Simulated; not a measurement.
All-electron atom: Lr52+ in [Kr] 4d10 4f5. Method: Dirac Kohn-Sham, PBE, spin-unpolarised, spherical densities, point nucleus; open shells are shared between the two j in proportion to 2j + 1; computed with a radial shooting solver on a logarithmic mesh with Libxc functionals.

Radial electron density D(r) = 4 pi r^2 rho(r):

| r (bohr) | D(r) (e/bohr) |
|---|---|
| 0.001967 | 89.56 |
| 0.002236 | 100.2 |
| 0.002541 | 111.3 |
| 0.002865 | 121.9 |
| 0.003256 | 133.1 |
| 0.003701 | 143.7 |
| 0.004207 | 153.4 |
| 0.004781 | 161.5 |
| 0.00539 | 167.4 |
| 0.006127 | 171.3 |
| 0.006963 | 172.5 |
| 0.007914 | 170.9 |
| 0.008995 | 167.0 |
| 0.01014 | 161.7 |
| 0.01153 | 155.5 |
| 0.0131 | 150.1 |
| 0.01489 | 147.4 |
| 0.01692 | 148.7 |
| 0.01908 | 154.4 |
| 0.02169 | 164.9 |
| 0.02465 | 178.4 |
| 0.02801 | 191.8 |
| 0.03184 | 201.6 |
| 0.03618 | 204.4 |
| 0.0408 | 199.8 |
| 0.04637 | 188.6 |
| 0.0527 | 175.8 |
| 0.0599 | 167.7 |
| 0.06808 | 169.0 |
| 0.07676 | 178.6 |
| 0.08724 | 191.8 |
| 0.09915 | 197.9 |
| 0.1127 | 188.9 |
| 0.1281 | 164.3 |
| 0.1444 | 135.5 |
| 0.1641 | 111.8 |
| 0.1865 | 104.1 |
| 0.212 | 109.6 |
| 0.241 | 115.9 |
| 0.2717 | 111.0 |
| 0.3088 | 90.85 |
| 0.3509 | 61.78 |
| 0.3989 | 34.31 |
| 0.4533 | 15.30 |
| 0.5152 | 5.381 |
| 0.5809 | 1.591 |
| 0.6603 | 0.3266 |
| 0.7504 | 0.04835 |
| 0.8529 | 0.004972 |
| 0.9694 | 0.0003402 |

D(r) has 4 maxima, at r = 0.00691, 0.0356, 0.0984, 0.245 bohr, and minima at 0.0153, 0.0628, 0.187 bohr, inside which lie 2.14, 10.80, 30.06 electrons.

Time and hardware: the calculation behind this took 0.13 s on one thread (processor not recorded).
